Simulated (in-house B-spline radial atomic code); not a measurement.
## At²⁺: [Ne] 3s1 (3p1/2)2 (3p3/2)3 3d10 4s2 4p6 4d10 4f14 5s2 5p6 5d10 6s2 6p5 (with a hole in an inner shell)

All numbers are computed (Dirac-Kohn-Sham relativistic LDA, spherical fractional occupations; Fermi nucleus of rms radius 5.53912 fm) with a B-spline radial code for spherical atoms, not measured.

Screening seen three ways: the hydrogenic charge with the same mean radius, Z_r = [3n² - l(l+1)]/(2<r>), the one with the same energy, Z_e = n√(-2ε), and Slater's rules. Values are occupation-weighted means over j. An effective charge above Z reflects the relativistic contraction of the inner shells.

```tsv
shell	electrons	ε (eV)	<r> (bohr)	Z_r	Z_e	Slater
1s	2	-95221	0.01536	97.63	83.66	84.70
2s	2	-17429	0.06381	94.03	71.58	80.85
2p	6	-15085	0.05827	85.81	66.60	80.85
3s	1	-4356	0.165	81.81	53.68	74.45
3p	5	-3715.2	0.1653	75.60	49.57	74.45
3d	10	-2932.6	0.1517	69.23	44.04	65.85
4s	2	-1071.1	0.3593	66.79	35.49	58.95
4p	6	-841.62	0.3809	60.38	31.46	58.95
4d	10	-562.69	0.3967	52.94	25.72	47.85
4f	14	-270.12	0.396	45.46	17.82	36.45
5s	2	-228.52	0.767	48.89	20.49	29.35
5p	6	-158.53	0.8573	42.58	17.07	29.35
5d	10	-74.057	1.04	33.19	11.67	15.85
6s	2	-42.827	1.769	30.52	10.65	9.60
6p	5	-27.111	2.16	24.53	8.47	9.60
```

The least bound orbital is 6p3/2 at -25.54 eV, and it is also the most diffuse (<r> = 2.236 bohr). The part-filled 3s shell lies below the filled 6s shell in orbital energy.

For the 1s electron the small component carries 10.5 % of the norm, the zero-frequency Breit interaction raises the level by 380.8 eV, self-energy by 253.4 eV, and vacuum polarisation lowers it by 56.55 eV.

Time and hardware: the run behind this took 2 s on one thread (processor not recorded).
